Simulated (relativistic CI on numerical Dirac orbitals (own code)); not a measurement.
# Cn XX: q coefficients and field-shift factors

Method of calculation: Dirac-Coulomb-Breit CI, KLI orbitals optimised for each configuration, derivatives by finite differences, unscaled Slater integrals, QED left out (own radial code, finite nucleus).

Configuration list (outside the closed core [Rn]): 5f7.

With x = (α/α₀)² − 1 an excitation energy changes as ω = ω₀ + qx; K = 2q/ω₀ is the relative enhancement. Terms are leading LS components, so labels can repeat. The field-shift factor is F = δν/δ⟨r²⟩ for the transition from the lowest level.

Lowest level 5f7 6P°_7/2.

```
       Level  ω₀ (cm⁻¹)  q (cm⁻¹)  F (GHz/fm²)
 5f7 8S°_7/2    35308.6     33330         22.3
 5f7 4D°_5/2    58968.9     35610           28
 5f7 4H°_9/2    60683.2     32280         26.8
5f7 4K°_17/2    68761.7     33400         28.9
 5f7 4H°_7/2    69639.4     48290         35.9
5f7 6I°_11/2    74137.8     36780         31.5
 5f7 6P°_3/2    74567.2     46770         36.1
5f7 4H°_13/2    77846.0     36280           32
 5f7 6F°_9/2    81562.9     37760         33.4
5f7 6I°_15/2    84949.8     43440         36.7
 5f7 4D°_7/2    90314.4     64160         47.3
 5f7 6D°_5/2    91932.4     44820         38.7
5f7 6G°_11/2    93419.6     38130         35.8
5f7 4H°_13/2   100730.9     37300         36.8
 5f7 4D°_3/2   102937.9     47520           42
 5f7 4G°_7/2   103590.9     42930           40
 5f7 6D°_9/2   105483.4     75930         55.6
 5f7 4D°_1/2   111607.2     47610         43.8
5f7 6I°_17/2   111980.7     79480         58.6
 5f7 6P°_5/2   112345.2     78690         58.3
5f7 6I°_11/2   114148.2     78910         58.7
 5f7 6D°_7/2   115244.5     82040         60.4
 5f7 4G°_9/2   115851.6     42540         42.3
```

At this charge energies of transitions that change n are usually good to better than 1 %, and those within a shell (Δn = 0) to a few per cent. Terms inside the open d or f shell come out 10 to 20 % too wide with unscaled integrals.

Q: Which transition from the lowest level has the largest |K|?

A: 5f7 8S°_7/2 at 35308.6 cm⁻¹, K = 1.89.
